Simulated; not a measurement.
Ideal-gas functions of CH5FSiZn (`F[CH]([SiH3])[ZnH]`) at 400 K and 1 bar, from a frequency run at PBE0-D4/def2-TZVP.

Molar mass 129.52 g/mol, point group C1 (symmetry number 1), electronic degeneracy 1, moments of inertia 89.774, 254.507, 327.35 u Å². Harmonic wavenumbers (cm⁻¹, unscaled): 108, 141, 193, 232, 423, 450, 481, 607, 679, 795, 917, 927, 948, 980, 1006, 1283, 1910, 2203, 2216, 2221, 3032.

Use S(trans) = R[1.5 ln M + 2.5 ln T − 1.1517]; rotational temperatures θ = 24.2544 K / I; S(rot) = R[ln(√π/σ · √(T³/θAθBθC)) + 1.5]; for each mode x = 1.438777 ν̃/T, S = R[x/(eˣ − 1) − ln(1 − e⁻ˣ)] and H = RT x/(eˣ − 1); 1 cm⁻¹ = 0.0119627 kJ/mol; R = 8.31446 J/(mol·K).

Problem. By hand: the entropy, in J/(mol·K).

Solution. Translation 175.6. Rotation: θ = 0.2702, 0.0953, 0.0741 K, giving 118.0. Vibration, mode by mode: 16.23, 14.05, 11.51, 10.06, 5.58, 5.16, 4.72, 3.30, 2.69, 1.94, 1.36, 1.33, 1.25, 1.14, 1.06, 0.47, 0.07, 0.03, 0.03, 0.03, 0.00, in all 82.0. Electronic 0.0. Sum 375.6 J/(mol·K).

Problem. By hand: H − E and G − E in kJ/mol, counted from the electronic energy.

Solution. Zero-point energy ½ × 21752 × 0.0119627 = 130.1; thermal vibration 18.1; translation, rotation and pV give 4 RT = 13.3. H − E = 161.5 kJ/mol, and G − E = 161.5 − 400 × 375.6/1000 = 11.3 kJ/mol.

Vibration gives 22 % of the entropy, 30.3 J/(mol·K) of it from the modes under 150 cm⁻¹: soft modes count most, and the harmonic formula is weakest for them. The sum counts one conformer and one mirror image; others add a mixing term.

Wall times of runs on this molecule (9 atoms): PBE0-D4/def2-TZVP relaxation, 18 s; PBE0-D4/def2-TZVP vibrational analysis, 2.2 min. They ran on 4 threads of Arm Neoverse V2 (where recorded). Some hosts were shared, so the times are rough. The program was a development build.
